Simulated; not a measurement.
Al₅H. Total charge 0; singlet. Geometry relaxed at PBE0-D4/def2-SVP.

```
atom   x (Å)   y (Å)   z (Å)
 Al1   0.044   1.983  -0.321
 Al2   0.176   0.602  -2.484
 Al3  -1.094  -0.443  -0.574
 Al4   0.621  -1.921   0.598
 Al5   0.934   0.423   1.553
  H6  -0.682  -0.645   1.229
```

The restricted singlet is unstable towards broken spin symmetry at other levels; at PBE0-D4/def2-SVP this wasn't settled. The structure comes from a short search, and lower isomers may exist.

(1) Estimate the harmonic wavenumbers at RKS PBE0-D4/def2-SVP (unscaled). Is this a minimum?

## Answers

(1) 50, 87, 136, 217, 271, 285, 303, 335, 353, 681, 796, 1002 cm⁻¹. Yes, no mode is imaginary beyond noise. Zero-point energy 27.0 kJ/mol. Hardware: 2 threads of Intel Xeon Platinum 8375C on a shared host. Wall time 48 s.
